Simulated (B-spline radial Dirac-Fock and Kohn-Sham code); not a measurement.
## Md²¹⁺: scattering cross sections and density moments

System: the Md²¹⁺ ion, configuration [Xe] 4f14 5d10 6s2.

Level of theory: configuration-average Dirac-Fock orbitals; a B-spline atomic structure program.

| Item | Value |
| --- | --- |
| Sum of ⟨r⟩ | 25.73 bohr |
| Sum of ⟨r²⟩ | 14.14 bohr² |
| Sum of ⟨1/r⟩ | 920.62 per bohr |
| Langevin diamagnetic susceptibility | -11.2 × 10⁻⁶ cm³/mol |
| Lamb shielding (α²/3)Σ⟨1/r⟩ | 16340 ppm |

Coherent scattering is the Thomson cross section weighted by f₀², without anomalous dispersion; incoherent scattering is Klein-Nishina weighted by S. The Lamb formula is the non-relativistic shielding expression. Electron correlation is left out. A dash stands where the photon energy is too low for the impulse approximation behind that column.

```csv
hν (keV),coherent (b),incoherent (b),incoherent per electron (b)
1,4222,–,–
2,4119,0.7987,0.00998
5,3532,3.688,0.0461
20,1267,16.70,0.209
30,763.5,21.57,0.270
100,125.6,30.52,0.381
200,38.41,28.83,0.360
500,7.275,22.20,0.277
```

Incoherent scattering overtakes coherent scattering between 200 and 500 keV.

Values without a named source are computed, but for edge energies of neutral atoms, which are taken from tables.
